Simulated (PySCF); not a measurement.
Gas-phase equilibrium of 1 mol NH3, 0.15 mol H2 at 1600 K and 0.100 bar, among 8 species (NH, N2, H, H2, N2H2, N, NH3, NH2). Only gases are allowed; each row takes one source of thermochemistry for all species, and Cantera finds the minimum.

Energies from PySCF, thermal terms from the rigid-rotor harmonic-oscillator model, ideal gas at 1 bar. The comparison is the NASA 1993 polynomial table, which mixes measured and estimated data. † marks an energy on the PBE0/def2-TZVP geometry and frequencies; other levels use their own. Open shells (unrestricted) among the columns below: NH (multiplicity 3), H (multiplicity 2), N (multiplicity 4); the rest are closed-shell singlets. The harmonic model lacks anharmonicity and excited electronic states, which grow with temperature; levels with a mode under 35 cm⁻¹ are left out. The table's entry may be an old estimate for NH (not checked at source).

Molecules larger than those listed are left out. Table species left out: N2H4.

With table thermochemistry: H2 0.77, N2 0.23, H 0.00015, NH3 1.5e-6, N 1.0e-12, NH 1.0e-11.

**Question.** How far does the composition move with the other sources (HF/def2-TZVP†, PBE/def2-SVP, PBE0/def2-QZVP†, PBE0/def2-SVP†, PBE0/def2-TZVP, LDA/def2-TZVP†)?

**Answer.** 
| thermochemistry | x H2 | x N2 | x H | x NH3 | x N | x NH |
|---|---|---|---|---|---|---|
| table | 0.77 | 0.23 | 0.00015 | 1.5e-6 | 1.0e-12 | 1.0e-11 |
| HF/def2-TZVP† | 0.76 | 0.23 | 0.0095 | 3.9e-7 | 5.5e-5 | 9.8e-7 |
| PBE/def2-SVP | 0.77 | 0.23 | 0.00044 | 1.7e-6 | <1e-12 | 6.6e-12 |
| PBE0/def2-QZVP† | 0.77 | 0.23 | 0.00035 | 9.4e-6 | 1.8e-12 | 6.4e-11 |
| PBE0/def2-SVP† | 0.77 | 0.23 | 0.00049 | 4.9e-6 | 2.2e-12 | 5.5e-11 |
| PBE0/def2-TZVP | 0.77 | 0.23 | 0.00036 | 4.9e-6 | 1.8e-12 | 5.4e-11 |
| LDA/def2-TZVP† | 0.77 | 0.23 | 9.1e-5 | 5.8e-5 | <1e-12 | <1e-12 |
The most sensitive of these is N: it spans a factor of 10^7.7 over these rows; at this temperature one factor of ten is RT ln 10 = 31 kJ/mol.
